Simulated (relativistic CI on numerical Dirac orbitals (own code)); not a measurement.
Electric-dipole lines of Lr42+

Computed by Dirac-Coulomb-Breit CI, separate exchange-only KLI orbitals for each configuration, model QED, unscaled Slater integrals (own radial code, finite nucleus).

Configuration list (outside the closed core [Kr]): 4d¹⁰4f¹⁴5s, 4d¹⁰4f¹⁴5p, 4d¹⁰4f¹⁴5d, 4d¹⁰4f¹³5s², 4d¹⁰4f¹⁴5f, 4d¹⁰4f¹⁴5g, 4d¹⁰4f¹³5s5p, 4d¹⁰4f¹³5s5d, 4d¹⁰4f¹⁴6s, 4d⁹4f¹⁴5s², 4d¹⁰4f¹⁴6p, 4d¹⁰4f¹³5s5f, 4d¹⁰4f¹⁴6d, 4d⁹4f¹⁴5s5p, 4d¹⁰4f¹³5s6s, 4d¹⁰4f¹⁴6f, 4d¹⁰4f¹³5s5g. Double excitations out of closed p, d and f shells are left out; levels of such configurations are missing from the list, as are those of other unlisted configurations, and high levels can miss mixing partners.

```csv
λ vac (Å),Lower,Upper,A (s⁻¹),log gf,S velocity/length
11.232,4d¹⁰4f¹⁴5s ²S1/2 [1],4d¹⁰4f¹³5s5g ²P°3/2 [219],1.91e+14,1.16,0.90
11.236,4d¹⁰4f¹⁴5s ²S1/2 [1],4d¹⁰4f¹³5s5g ²P°1/2 [218],1.92e+14,0.86,0.90
27.444,4d¹⁰4f¹³5s² ²F°7/2 [4],4d⁹4f¹⁴5s² ²D5/2 [74],4.65e+12,0.50,0.91
27.512,4d¹⁰4f¹³5s5p ⁴D7/2 [6],4d⁹4f¹⁴5s5p ⁴D°5/2 [79],4.59e+12,0.49,0.87
27.529,4d¹⁰4f¹³5s5p ²G9/2 [7],4d⁹4f¹⁴5s5p ²F°7/2 [81],4.09e+12,0.57,0.86
40.137,4d¹⁰4f¹³5s5p ⁴D7/2 [6],4d¹⁰4f¹³5s5d ⁴F°7/2 [37],1.67e+12,0.51,0.99
40.295,4d¹⁰4f¹³5s5p ⁴D7/2 [6],4d¹⁰4f¹³5s5d ²H°9/2 [35],1.43e+12,0.54,0.97
40.923,4d¹⁰4f¹³5s5p ²G7/2 [12],4d¹⁰4f¹³5s5d ²H°9/2 [48],2.39e+12,0.78,1.00
40.958,4d¹⁰4f¹³5s5p ²G9/2 [7],4d¹⁰4f¹³5s5d ²H°11/2 [38],2.43e+12,0.87,1.01
41.348,4d¹⁰4f¹⁴5p ²P°1/2 [2],4d¹⁰4f¹⁴5d ²D3/2 [10],2.41e+12,0.39,0.99
47.940,4d¹⁰4f¹³5s² ²F°7/2 [4],4d¹⁰4f¹³5s5p ²F7/2 [23],2.15e+12,0.77,0.90
47.966,4d¹⁰4f¹³5s² ²F°5/2 [5],4d¹⁰4f¹³5s5p ²F5/2 [31],2.15e+12,0.65,0.90
48.378,4d¹⁰4f¹³5s² ²F°5/2 [5],4d¹⁰4f¹³5s5p ²G7/2 [30],2.04e+12,0.76,0.95
48.446,4d¹⁰4f¹³5s² ²F°7/2 [4],4d¹⁰4f¹³5s5p ²G9/2 [22],2.04e+12,0.86,0.95
48.596,4d¹⁰4f¹³5s² ²F°7/2 [4],4d¹⁰4f¹³5s5p ²D5/2 [21],1.89e+12,0.60,0.86
48.684,4d¹⁰4f¹³5s² ²F°5/2 [5],4d¹⁰4f¹³5s5p ²D3/2 [29],1.91e+12,0.43,0.85
49.463,4d¹⁰4f¹⁴5s ²S1/2 [1],4d¹⁰4f¹⁴5p ²P°3/2 [3],1.31e+12,0.28,0.83
68.859,4d¹⁰4f¹⁴5d ²D5/2 [15],4d¹⁰4f¹⁴5f ²F°7/2 [33],8.64e+11,0.69,1.00
70.665,4d¹⁰4f¹³5s5p ⁴G11/2 [16],4d¹⁰4f¹³5s5d ⁴H°13/2 [49],7.02e+11,0.87,0.94
72.753,4d¹⁰4f¹⁴5p ²P°3/2 [3],4d¹⁰4f¹⁴5d ²D5/2 [15],6.50e+11,0.49,0.99
```

Terms are leading LS components. Brackets give the number of a level in order of energy, since labels repeat. The list gives strong lines, with weight on those to low levels. Levels whose partners in the same complex of configurations lie outside the list can be far off, and so can their lines. Rates are taken at the computed energies, electric ones in the length gauge. A velocity-to-length ratio far from 1 marks an uncertain rate.

At this charge energies of transitions that change n are usually good to better than 1 %, and those within a shell (Δn = 0) to a few per cent.

From the table, what is the radiative lifetime of 4d¹⁰4f¹³5s5g ²P°3/2?

The listed rates from this level add up to about 1.91e+14 s⁻¹, 100 % of its decay; with all channels τ = 5.21e-15 s.

LS names give the leading component of a level, which can be under half, so a name can repeat, a term be missing and a line seem to break the LS rules.

Cost: the calculation behind this took 1.9 s of wall time on one thread of Arm Neoverse N1. The host was shared with other jobs, which can slow a run.
